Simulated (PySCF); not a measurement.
PySCF input file for hexafluorobutadiene (C4F6), SMILES FC(F)=C(F)C(F)=C(F)F, PBE/def2-SVP. Geometry optimised at ωB97X-D3(BJ)/def2-SVP. A frequency run showed that this geometry is not a minimum. One conformer was computed; it need not be the lowest.

```python
import numpy as np
from pyscf import gto, scf, dft, lo
from pyscf.data import radii
from pyscf.prop.polarizability import rks as pol

mol = gto.M(
    atom='''
    F    -1.33735182    2.19062975    0.00000000
    C    -0.06838935    1.86584827    0.00000000
    F     0.71671464    2.91648623    0.00000000
    C     0.40244715    0.61294381    0.00000000
    F     1.72960533    0.43939046    0.00000000
    C    -0.40244715   -0.61294381    0.00000000
    F    -1.72960533   -0.43939046    0.00000000
    C     0.06838936   -1.86584827    0.00000000
    F     1.33735182   -2.19062975    0.00000000
    F    -0.71671464   -2.91648623    0.00000000
    ''',
    basis='def2-SVP',
    charge=0,
    spin=0,
    symmetry=True,
    max_memory=1600,
    verbose=4,
)
mf = dft.RKS(mol, xc='pbe').density_fit(auxbasis='def2-universal-jkfit')
mf.grids.level = 3
mf.conv_tol = 1e-10
mf.max_cycle = 100
mf.kernel()
mf.analyze()

# [left out here: the lines that compute and print the populations, bond orders and multipoles]
```

Program output:

```
[...]
MO #40 (Au #5), energy= -0.0593998369351634 occ= 0
MO #41 (Bu #16), energy= -0.0126952410789607 occ= 0
MO #42 (Bg #5), energy= 0.0470210456190649 occ= 0
MO #43 (Ag #17), energy= 0.0691175768229311 occ= 0
MO #44 (Bu #17), energy= 0.0848995194238578 occ= 0
MO #45 (Ag #18), energy= 0.0888112823911249 occ= 0
MO #46 (Bu #18), energy= 0.152250482901967 occ= 0
MO #47 (Ag #19), energy= 0.210799002376998 occ= 0
MO #48 (Bu #19), energy= 0.294010257048056 occ= 0
MO #49 (Ag #20), energy= 0.332842801985407 occ= 0
MO #50 (Bu #20), energy= 0.355113091879756 occ= 0
MO #51 (Bu #21), energy= 0.381823004604477 occ= 0
MO #52 (Au #6), energy= 0.384176674920966 occ= 0
MO #53 (Ag #21), energy= 0.39267856917685 occ= 0
MO #54 (Bg #6), energy= 0.420620725913214 occ= 0
MO #55 (Ag #22), energy= 0.429014321839795 occ= 0
MO #56 (Bu #22), energy= 0.431361687768645 occ= 0
MO #57 (Ag #23), energy= 0.454275215624585 occ= 0
MO #58 (Bu #23), energy= 0.458180844301125 occ= 0
MO #59 (Au #7), energy= 0.535637276640676 occ= 0
MO #60 (Bu #24), energy= 0.549085036624379 occ= 0
MO #61 (Bg #7), energy= 0.560239846276234 occ= 0
MO #62 (Ag #24), energy= 0.570298504511872 occ= 0
MO #63 (Ag #25), energy= 0.655041128149616 occ= 0
MO #64 (Bu #25), energy= 0.665816159614209 occ= 0
MO #65 (Bu #26), energy= 0.774998381894904 occ= 0
MO #66 (Ag #26), energy= 0.792973739062294 occ= 0
MO #67 (Bu #27), energy= 1.02988759375133 occ= 0
MO #68 (Ag #27), energy= 1.04116025198447 occ= 0
MO #69 (Au #8), energy= 1.04141561471446 occ= 0
MO #70 (Bu #28), energy= 1.04751632156795 occ= 0
MO #71 (Bg #8), energy= 1.04858418309809 occ= 0
MO #72 (Bg #9), energy= 1.09239362919257 occ= 0
MO #73 (Au #9), energy= 1.1030232879276 occ= 0
MO #74 (Ag #28), energy= 1.12060190476146 occ= 0
MO #75 (Au #10), energy= 1.12740387545503 occ= 0
MO #76 (Bu #29), energy= 1.14060928495771 occ= 0
MO #77 (Ag #29), energy= 1.1921975022157 occ= 0
MO #78 (Ag #30), energy= 1.21970827620166 occ= 0
MO #79 (Bu #30), energy= 1.23969258584597 occ= 0
MO #80 (Bg #10), energy= 1.31264057570067 occ= 0
MO #81 (Au #11), energy= 1.32759976833614 occ= 0
MO #82 (Bu #31), energy= 1.34535755404579 occ= 0
MO #83 (Ag #31), energy= 1.36215827446112 occ= 0
MO #84 (Bg #11), energy= 1.37769075612211 occ= 0
MO #85 (Ag #32), energy= 1.39176381861932 occ= 0
MO #86 (Bu #32), energy= 1.43058790336167 occ= 0
MO #87 (Au #12), energy= 1.44800954778632 occ= 0
MO #88 (Bg #12), energy= 1.51173302205722 occ= 0
MO #89 (Ag #33), energy= 1.54771977679206 occ= 0
MO #90 (Au #13), energy= 1.60731486693926 occ= 0
MO #91 (Ag #34), energy= 1.61790711000957 occ= 0
MO #92 (Bu #33), energy= 1.65275106074179 occ= 0
MO #93 (Ag #35), energy= 1.73427901482666 occ= 0
MO #94 (Bu #34), energy= 1.74296064161589 occ= 0
MO #95 (Bu #35), energy= 1.79441185772923 occ= 0
MO #96 (Ag #36), energy= 1.79498345415117 occ= 0
MO #97 (Bg #13), energy= 1.82358370624369 occ= 0
MO #98 (Bu #36), energy= 1.83457225673259 occ= 0
MO #99 (Bu #37), energy= 1.84914833380706 occ= 0
MO #100 (Ag #37), energy= 1.86936492580865 occ= 0
MO #101 (Ag #38), energy= 1.93271971255529 occ= 0
MO #102 (Bu #38), energy= 1.96437881249902 occ= 0
MO #103 (Ag #39), energy= 2.04215078655006 occ= 0
MO #104 (Bu #39), energy= 2.08008623612178 occ= 0
MO #105 (Au #14), energy= 2.10654942038504 occ= 0
MO #106 (Bg #14), energy= 2.23320555846625 occ= 0
MO #107 (Ag #40), energy= 2.23673497541575 occ= 0
MO #108 (Bu #40), energy= 2.39238596969916 occ= 0
MO #109 (Bu #41), energy= 2.50503442880734 occ= 0
MO #110 (Ag #41), energy= 2.56982620297755 occ= 0
MO #111 (Au #15), energy= 2.90824656745988 occ= 0
MO #112 (Bg #15), energy= 2.90851931373862 occ= 0
MO #113 (Au #16), energy= 2.91511108973288 occ= 0
MO #114 (Bg #16), energy= 2.91608061426467 occ= 0
MO #115 (Ag #42), energy= 2.92945522733373 occ= 0
MO #116 (Au #17), energy= 2.94270498190093 occ= 0
MO #117 (Ag #43), energy= 2.95008315624447 occ= 0
MO #118 (Bu #42), energy= 2.95397191507731 occ= 0
MO #119 (Bg #17), energy= 2.956345978638 occ= 0
MO #120 (Bu #43), energy= 2.95820448967462 occ= 0
MO #121 (Ag #44), energy= 2.9804928184592 occ= 0
MO #122 (Bu #44), energy= 2.99406175415375 occ= 0
MO #123 (Ag #45), energy= 3.0634084410549 occ= 0
MO #124 (Bu #45), energy= 3.06520176369547 occ= 0
MO #125 (Bg #18), energy= 3.14276946289911 occ= 0
MO #126 (Au #18), energy= 3.14302123361254 occ= 0
MO #127 (Bg #19), energy= 3.1892942876643 occ= 0
MO #128 (Au #19), energy= 3.21076283033993 occ= 0
MO #129 (Bg #20), energy= 3.26998099916901 occ= 0
MO #130 (Au #20), energy= 3.27126108118688 occ= 0
MO #131 (Bu #46), energy= 3.30551706057829 occ= 0
MO #132 (Ag #46), energy= 3.31741008322392 occ= 0
MO #133 (Bu #47), energy= 3.51656546836519 occ= 0
MO #134 (Ag #47), energy= 3.55602544425107 occ= 0
MO #135 (Ag #48), energy= 3.635157700724 occ= 0
MO #136 (Bu #48), energy= 3.68543551856231 occ= 0
MO #137 (Bu #49), energy= 3.68969280890738 occ= 0
MO #138 (Ag #49), energy= 3.73563144808703 occ= 0
MO #139 (Ag #50), energy= 3.85830157845899 occ= 0
MO #140 (Bu #50), energy= 3.90100851084842 occ= 0
 ** Mulliken pop on meta-lowdin orthogonal AOs  **
 ** Mulliken pop  **
pop of  0 F 1s            1.99994
pop of  0 F 2s            1.80875
pop of  0 F 3s            0.00483
pop of  0 F 2px           1.56522
pop of  0 F 2py           1.89537
pop of  0 F 2pz           1.89546
pop of  0 F 3px           0.00232
pop of  0 F 3py           0.00216
pop of  0 F 3pz           0.00110
pop of  0 F 3dxy          0.00150
pop of  0 F 3dyz          0.00008
pop of  0 F 3dz^2         0.00085
pop of  0 F 3dxz          0.00106
pop of  0 F 3dx2-y2       0.00221
pop of  1 C 1s            1.99982
pop of  1 C 2s            0.85196
pop of  1 C 3s            0.01379
pop of  1 C 2px           0.66530
pop of  1 C 2py           0.85754
pop of  1 C 2pz           1.11121
pop of  1 C 3px           0.02436
pop of  1 C 3py           0.02133
pop of  1 C 3pz           0.00265
pop of  1 C 3dxy          0.00477
pop of  1 C 3dyz          0.00315
pop of  1 C 3dz^2         0.00158
pop of  1 C 3dxz          0.00299
pop of  1 C 3dx2-y2       0.00513
pop of  2 F 1s            1.99994
pop of  2 F 2s            1.80973
pop of  2 F 3s            0.00471
pop of  2 F 2px           1.79310
pop of  2 F 2py           1.67003
pop of  2 F 2pz           1.89466
pop of  2 F 3px           0.00241
pop of  2 F 3py           0.00218
pop of  2 F 3pz           0.00115
pop of  2 F 3dxy          0.00237
pop of  2 F 3dyz          0.00072
pop of  2 F 3dz^2         0.00084
pop of  2 F 3dxz          0.00041
pop of  2 F 3dx2-y2       0.00128
pop of  3 C 1s            1.99982
pop of  3 C 2s            0.90069
pop of  3 C 3s            0.00967
pop of  3 C 2px           0.71133
pop of  3 C 2py           1.03330
pop of  3 C 2pz           1.15603
pop of  3 C 3px           0.01592
pop of  3 C 3py           0.01205
pop of  3 C 3pz           0.00207
pop of  3 C 3dxy          0.00325
pop of  3 C 3dyz          0.00157
pop of  3 C 3dz^2         0.00148
pop of  3 C 3dxz          0.00258
pop of  3 C 3dx2-y2       0.00254
pop of  4 F 1s            1.99994
pop of  4 F 2s            1.82121
pop of  4 F 3s            0.00454
pop of  4 F 2px           1.52119
pop of  4 F 2py           1.93968
pop of  4 F 2pz           1.92116
pop of  4 F 3px           0.00176
pop of  4 F 3py           0.00255
pop of  4 F 3pz           0.00096
pop of  4 F 3dxy          0.00107
pop of  4 F 3dyz          0.00002
pop of  4 F 3dz^2         0.00074
pop of  4 F 3dxz          0.00098
pop of  4 F 3dx2-y2       0.00195
pop of  5 C 1s            1.99982
pop of  5 C 2s            0.90069
pop of  5 C 3s            0.00967
pop of  5 C 2px           0.71133
pop of  5 C 2py           1.03330
pop of  5 C 2pz           1.15603
pop of  5 C 3px           0.01592
pop of  5 C 3py           0.01205
pop of  5 C 3pz           0.00207
pop of  5 C 3dxy          0.00325
pop of  5 C 3dyz          0.00157
pop of  5 C 3dz^2         0.00148
pop of  5 C 3dxz          0.00258
pop of  5 C 3dx2-y2       0.00254
pop of  6 F 1s            1.99994
pop of  6 F 2s            1.82121
pop of  6 F 3s            0.00454
pop of  6 F 2px           1.52119
pop of  6 F 2py           1.93968
pop of  6 F 2pz           1.92116
pop of  6 F 3px           0.00176
pop of  6 F 3py           0.00255
pop of  6 F 3pz           0.00096
pop of  6 F 3dxy          0.00107
pop of  6 F 3dyz          0.00002
pop of  6 F 3dz^2         0.00074
pop of  6 F 3dxz          0.00098
pop of  6 F 3dx2-y2       0.00195
pop of  7 C 1s            1.99982
pop of  7 C 2s            0.85196
pop of  7 C 3s            0.01379
pop of  7 C 2px           0.66530
pop of  7 C 2py           0.85754
pop of  7 C 2pz           1.11121
pop of  7 C 3px           0.02436
pop of  7 C 3py           0.02133
pop of  7 C 3pz           0.00265
pop of  7 C 3dxy          0.00477
pop of  7 C 3dyz          0.00315
pop of  7 C 3dz^2         0.00158
pop of  7 C 3dxz          0.00299
pop of  7 C 3dx2-y2       0.00513
pop of  8 F 1s            1.99994
pop of  8 F 2s            1.80875
pop of  8 F 3s            0.00483
pop of  8 F 2px           1.56522
pop of  8 F 2py           1.89537
pop of  8 F 2pz           1.89546
pop of  8 F 3px           0.00232
pop of  8 F 3py           0.00216
pop of  8 F 3pz           0.00110
pop of  8 F 3dxy          0.00150
pop of  8 F 3dyz          0.00008
pop of  8 F 3dz^2         0.00085
pop of  8 F 3dxz          0.00106
pop of  8 F 3dx2-y2       0.00221
pop of  9 F 1s            1.99994
pop of  9 F 2s            1.80973
pop of  9 F 3s            0.00471
pop of  9 F 2px           1.79310
pop of  9 F 2py           1.67003
pop of  9 F 2pz           1.89466
pop of  9 F 3px           0.00241
pop of  9 F 3py           0.00218
pop of  9 F 3pz           0.00115
pop of  9 F 3dxy          0.00237
pop of  9 F 3dyz          0.00072
pop of  9 F 3dz^2         0.00084
pop of  9 F 3dxz          0.00041
pop of  9 F 3dx2-y2       0.00128
 [note: PySCF takes these on meta-Lowdin orbitals]
 ** Mulliken atomic charges  **
charge of    0F =     -0.18085
charge of    1C =      0.43443
charge of    2F =     -0.18353
charge of    3C =      0.14771
charge of    4F =     -0.21776
charge of    5C =      0.14771
charge of    6F =     -0.21776
charge of    7C =      0.43443
charge of    8F =     -0.18085
charge of    9F =     -0.18353
Dipole moment(X, Y, Z, Debye): -0.00000,  0.00000,  0.00000
Mulliken charges [-0.0926  0.2565 -0.097   0.0794 -0.1462  0.0794 -0.1462  0.2565 -0.0926
 -0.097 ] spin [0. 0. 0. 0. 0. 0. 0. 0. 0. 0.]
lowdin charges [ 0.0135  0.0488  0.0116 -0.0465 -0.0275 -0.0465 -0.0275  0.0488  0.0135
  0.0116] spin [0. 0. 0. 0. 0. 0. 0. 0. 0. 0.]
meta_lowdin charges [-0.1809  0.4344 -0.1835  0.1477 -0.2178  0.1477 -0.2178  0.4344 -0.1809
 -0.1835] spin [0. 0. 0. 0. 0. 0. 0. 0. 0. 0.]
IAO charges [-0.1943  0.4725 -0.1959  0.1415 -0.2238  0.1415 -0.2238  0.4725 -0.1943
 -0.1959] spin [0. 0. 0. 0. 0. 0. 0. 0. 0. 0.]
bond order F1-C2: Mayer 1.209, Wiberg (Lowdin) 1.384
bond order C2-F3: Mayer 1.193, Wiberg (Lowdin) 1.383
bond order F1-C4: Mayer 0.030, Wiberg (Lowdin) 0.132
bond order C2-C4: Mayer 1.566, Wiberg (Lowdin) 1.664
bond order F3-C4: Mayer 0.050, Wiberg (Lowdin) 0.131
bond order C2-F5: Mayer 0.051, Wiberg (Lowdin) 0.137
bond order C4-F5: Mayer 1.136, Wiberg (Lowdin) 1.279
bond order C4-C6: Mayer 0.981, Wiberg (Lowdin) 1.107
bond order C6-F7: Mayer 1.136, Wiberg (Lowdin) 1.279
bond order C6-C8: Mayer 1.566, Wiberg (Lowdin) 1.664
bond order F7-C8: Mayer 0.051, Wiberg (Lowdin) 0.137
bond order C6-F9: Mayer 0.030, Wiberg (Lowdin) 0.132
bond order C8-F9: Mayer 1.209, Wiberg (Lowdin) 1.384
bond order C6-F10: Mayer 0.050, Wiberg (Lowdin) 0.131
bond order C8-F10: Mayer 1.193, Wiberg (Lowdin) 1.383
dipole / D [-0.  0.  0.] traceless quadrupole (Buckingham) / D A [[-3.7376 -0.7398  0.    ]
 [-0.7398  0.1856  0.    ]
 [ 0.      0.      3.5519]]
ESP charges [-0.0995  0.3356 -0.1061 -0.0366 -0.0934 -0.0366 -0.0934  0.3356 -0.0995
 -0.1061]
Isotropic polarizability 48.9504703268
Polarizability anisotropy 49.9465141422
 [note: both in bohr^3. PySCF forms this anisotropy from the diagonal elements only; the xy element is -4.84 in this frame, so the rotation-invariant anisotropy is slightly larger]
```

The run converged.
